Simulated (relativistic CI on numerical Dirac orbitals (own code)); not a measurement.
**Line list: Electric-dipole lines, Md²⁺**

Computed by Dirac-Coulomb-Breit CI, KLI orbitals optimised for each configuration, a model potential for QED, valence Slater integrals scaled by 0.85, P86 correlation energy added to each configuration (own radial code, finite nucleus).

CI space (outside the closed core [Xe] 4f14 5d10 6s2): 5f13 6p6, 5f12 6p6 7s, 5f12 6p6 6d, 5f12 6p6 7p, 5f11 6p6 7s2, 5f11 6p6 6d 7s, 5f12 6p6 8s, 5f12 6p6 6f, 5f13 6p5 6d, 5f12 6p6 7d, 5f12 6p6 8p, 5f11 6p6 7s 7p, 5f12 6p6 8d, 5f12 6p6 7f, 5f12 6p6 5g, 5f12 6p6 8f. Levels of other configurations are missing.

```
λ vac (nm)                     Lower                       Upper   A (s⁻¹)  log gf  S velocity/length
    194.36   5f12 6p6 7s 4H_13/2 [3]  5f12 6p6 7p 4H°_13/2 [118]  3.73e+08    0.47               0.80
    194.65    5f12 6p6 7s 4F_9/2 [5]   5f12 6p6 7p 2F°_7/2 [132]  1.60e+08   -0.14               0.81
    195.48    5f12 6p6 7s 4F_9/2 [5]  5f12 6p6 7p 4G°_11/2 [131]  5.66e+08    0.59               0.83
    195.55   5f12 6p6 7s 4H_13/2 [3]  5f12 6p6 7p 2H°_11/2 [115]  1.64e+08    0.05               0.86
    196.45    5f12 6p6 7s 4F_9/2 [5]   5f12 6p6 7p 4F°_9/2 [127]  3.05e+08    0.25               0.83
    196.59  5f12 6p6 7s 4H_11/2 [18]  5f12 6p6 7p 4H°_11/2 [169]  3.60e+08    0.40               0.81
    196.68   5f12 6p6 7s 2D_5/2 [16]   5f12 6p6 7p 2F°_7/2 [163]  3.48e+08    0.21               0.81
    197.86    5f12 6p6 7s 2F_7/2 [6]   5f12 6p6 7p 2F°_5/2 [134]  5.71e+08    0.30               0.81
    198.44   5f12 6p6 7s 4H_9/2 [19]   5f12 6p6 7p 4G°_9/2 [166]  3.92e+08    0.36               0.81
    198.78   5f12 6p6 7s 4H_13/2 [3]  5f12 6p6 7p 4I°_15/2 [110]  7.64e+08    0.86               0.85
    198.80   5f12 6p6 7s 2H_11/2 [4]  5f12 6p6 7p 4H°_13/2 [118]  2.56e+08    0.33               0.84
    199.05    5f12 6p6 7s 2F_7/2 [6]   5f12 6p6 7p 2F°_7/2 [132]  5.19e+08    0.39               0.81
    200.06   5f12 6p6 7s 2H_11/2 [4]  5f12 6p6 7p 2H°_11/2 [115]  4.38e+08    0.50               0.80
    200.23  5f12 6p6 7s 4H_11/2 [18]  5f12 6p6 7p 4I°_13/2 [165]  7.23e+08    0.78               0.86
    200.77   5f12 6p6 7s 4H_9/2 [19]   5f12 6p6 7p 4G°_7/2 [164]  4.87e+08    0.37               0.83
    200.93    5f12 6p6 7s 2F_7/2 [6]   5f12 6p6 7p 4F°_9/2 [127]  2.76e+08    0.22               0.83
    201.73   5f12 6p6 7s 2H_11/2 [4]   5f12 6p6 7p 2G°_9/2 [113]  6.94e+08    0.63               0.81
    264.31    5f12 6p6 7s 4F_9/2 [5]    5f12 6p6 7p 2G°_9/2 [86]  9.68e+07    0.01               0.68
    264.44  5f12 6p6 6d 4K_17/2 [11]  5f12 6p6 7p 4I°_15/2 [110]  2.19e+08    0.56               0.70
    264.74   5f12 6p6 7s 4H_13/2 [3]   5f12 6p6 7p 2I°_13/2 [81]  9.29e+07    0.14               0.63
    267.04    5f12 6p6 7s 4F_9/2 [5]    5f12 6p6 7p 2F°_7/2 [85]  2.11e+08    0.26               0.66
    269.63   5f12 6p6 7s 4H_9/2 [19]  5f12 6p6 7p 4I°_11/2 [125]  1.78e+08    0.37               0.74
    269.97   5f12 6p6 7s 4H_13/2 [3]   5f12 6p6 7p 4G°_11/2 [78]  2.57e+08    0.53               0.69
    270.36  5f12 6p6 7s 4H_11/2 [18]   5f12 6p6 7p 2G°_9/2 [124]  2.43e+08    0.42               0.68
    272.49    5f12 6p6 7s 2F_7/2 [6]    5f12 6p6 7p 2G°_9/2 [86]  1.79e+08    0.30               0.70
    273.06   5f12 6p6 7s 2H_11/2 [4]   5f12 6p6 7p 2I°_13/2 [81]  2.16e+08    0.53               0.74
    286.07  5f12 6p6 6d 4I_15/2 [21]  5f12 6p6 7p 4H°_13/2 [118]  1.18e+08    0.31               0.67
    329.09    5f12 6p6 6d 4F_9/2 [7]   5f12 6p6 7p 4G°_11/2 [78]  5.31e+07    0.02               0.60
    362.60   5f12 6p6 6d 2K_15/2 [8]   5f12 6p6 7p 2I°_13/2 [81]  8.41e+07    0.37               0.62
    379.13   5f12 6p6 6d 4G_11/2 [9]   5f12 6p6 7p 4G°_11/2 [78]  4.06e+07    0.02               0.66
```

Terms are leading LS components. Brackets give the number of a level in order of energy, since labels repeat. The list gives strong lines, with weight on those to low levels, among the lowest 200 of 2468 levels, so that lines to higher ones, which can be the strongest, are missing, and without lines across small gaps between configurations, and without 21 lines that miss the measured interval by over 3.5 %, start from a term whose rates miss tabulated ones by over 60 %, have gauges far apart or, lacking measured levels, span too small a gap for the errors found; lines with a level outside our table were not tested and can miss by more. Levels whose partners in the same complex of configurations lie outside the list can be far off, and so can their lines. Rates are taken at the computed energies, electric ones in the length gauge. A velocity-to-length ratio far from 1 marks an uncertain rate.

For a near-neutral ion this model can misplace configurations by up to about 10,000 cm⁻¹ (more where the count of f electrons changes) and terms by 10 to 25 % of their spread. Rates follow the energies as ν³ (E1, M1) or ν⁵ (E2), so they and the lifetimes can be off by large factors. The fine structure of a lone outer electron comes out too small, for d and f at times inverted, and misplaced configurations move strength between like terms.

LS names give the leading component of a level, which can be under half, so a name can repeat, a term be missing and a line seem to break the LS rules.

Cost: the run behind this took 3.8 s on one thread (processor not recorded).
